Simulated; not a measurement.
The numbers below are computed, except where a source is named.
The bismuth ion Bi+, configuration [Xe] 4f14 5d10 6s1.5 6p2 7s0.5 (fractional occupations, a model configuration). Code: a radial shooting solver on a logarithmic mesh with Libxc functionals. Model: Dirac Kohn-Sham, LDA (Slater exchange, VWN5 correlation), spin-unpolarised, spherical densities, finite nucleus; open shells fill j = l - 1/2 first; Fermi nuclear charge, rms radius 5.5211 fm.

Normalised radial functions P(r) = r R(r) (large component), r in bohr:

r,5p1/2,5d3/2
0.0009876,0.0129,0.0000
0.001609,0.0212,0.0001
0.002621,0.0359,0.0003
0.004269,0.0626,0.0009
0.006955,0.1099,0.0028
0.01133,0.1874,0.0092
0.01846,0.2882,0.0288
0.03007,0.3448,0.0827
0.04898,0.1914,0.1985
0.0798,-0.2536,0.3423
0.129,-0.4604,0.2836
0.2101,0.2684,-0.2085
0.3422,0.6196,-0.5149
0.5575,-0.6847,0.2137
0.9082,-1.2080,0.9979
1.48,-0.4286,0.7648
2.41,-0.0378,0.2320
3.926,-0.0005,0.0240
6.396,0.0000,0.0005
10.42,0.0000,0.0000
16.97,0.0000,0.0000

5p1/2: eigenvalue -124.09 eV, 3 radial nodes at r = 0.0620, 0.184, 0.448 bohr, <r> = 0.884 bohr, 90 % of the charge inside 1.27 bohr. 5d3/2: eigenvalue -38.791 eV, 2 radial nodes at r = 0.177, 0.504 bohr, <r> = 1.21 bohr, 90 % of the charge inside 1.81 bohr.

Cost: the run behind this needed 0.21 s of wall time on one thread (processor not recorded).
